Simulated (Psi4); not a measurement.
CaF2 (SMILES [F][Ca][F]), singlet, at a GFN2-xTB geometry (such geometries of metal compounds can be far from the true shape).

Here is a job for Psi4.
```
memory 2 GB

molecule mol {
0 1
  Ca    0.484637   -0.079697   -0.181770
  F    -0.725348    1.235638   -0.799189
  F    -0.351624   -1.058533    1.203122
}

set basis def2-svp
set reference rks
set scf_type pk
set puream true
set d_convergence 1e-8
set dft_radial_points 99
set dft_spherical_points 590

energy('wb97m-v')
print_variables()
```

Task: What does this run give for the total energy, number of basis functions, dipole moment, nuclear repulsion energy?

Result: 
* **total energy**: -877.0877 Eh
* **number of basis functions**: 52
* **dipole moment**: 7.08 D
* **nuclear repulsion energy**: 114.7209 Eh

Task: Roughly what does it cost on one core?

Result: around 22 core-seconds (rough).
